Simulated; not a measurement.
Reactions of C$_{2}$H$_{7}$SSb (`[CH3][Sb]([CH3])[SH]`).

Computed with an electronic-structure code on PBE0-D4/def2-TZVP structures; ΔE is electronic, products minus reactants. CCSD(T)/CBS is the MP2 limit (def2-TZVPP, def2-QZVPP) plus CCSD(T) − MP2 in def2-TZVPP, frozen cores. def2 core potentials past Kr. For Cd, In, Mo, Sb outer-core shells are correlated without core-valence functions, which leaves a few kJ/mol of doubt a bond. One conformer a species, not always the lowest.

(1) Order these by ΔE at CCSD(T)/CBS, lowest first. (An estimate is asked.)
A. `[CH3][Sb]([CH3])[SH]` + `CS[SiH2][SiH3]` → `[CH3][Sb]([CH3])[SiH3]` + `CS[SiH2]S`
B. `[CH3][Sb]([CH3])[SH]` + `BC1=CC1` → `[BH2][Sb]([CH3])[CH3]` + `SC1=CC1`
C. `[CH3][Sb]([CH3])[SH]` + `O[SiH]([SiH3])P` → `[CH3][Sb]([SiH3])[SH]` + `C[SiH](O)P`
D. `[CH3][Sb]([CH3])[SH]` + `C=CC(C)C` → `[CH3][SbH][SH]` + `C=CC(C)CC`
E. `[CH3][Sb]([CH3])[SH]` + `[NH2][In]([F])[F]` → `C[NH][In]([F])[F]` + `[CH3][SbH][SH]`
F. `[CH3][Sb]([CH3])[SH]` + `[OH][Cd][OH]` → `C[O][Cd][OH]` + `[CH3][SbH][SH]`
G. `[CH3][Sb]([CH3])[SH]` + `[NH2][Mo]([OH])(=[S])=[S]` → `[CH3][Sb]([NH2])[SH]` + `[CH3][Mo]([OH])(=[S])=[S]`
H. `[CH3][Sb]([CH3])[SH]` + `[CH3][SbH][SiH3]` → `[CH3][Sb]([SiH3])[SH]` + `[CH3][SbH][CH3]`

Largest T1 diagnostic: 0.025, for `[CH3][Mo]([OH])(=[S])=[S]`, so its coupled-cluster energy is less sure.

Results:

(1) C (-11.9 kcal/mol), A (-7.9 kcal/mol), H (+2.6 kcal/mol), D (+8.4 kcal/mol), G (+14.5 kcal/mol), E (+19.7 kcal/mol), F (+25.2 kcal/mol), B (+35.4 kcal/mol).

Wall-clock times of runs on species here (5 to 18 atoms): PBE0-D4/def2-TZVPP single point (22 runs), 0.5 to 10 s each on 2 to 4 threads, plus one NVIDIA H100 GPU for one of the runs; CCSD(T)/def2-TZVPP single point (22 runs), 11 s to 17 min each on 2 to 4 threads, plus one NVIDIA H100 GPU for one of the runs. They ran on various AMD EPYC, Arm Neoverse and Intel Xeon processors (where recorded). Some hosts and some GPUs were shared, so the times are rough. The program was a development build.
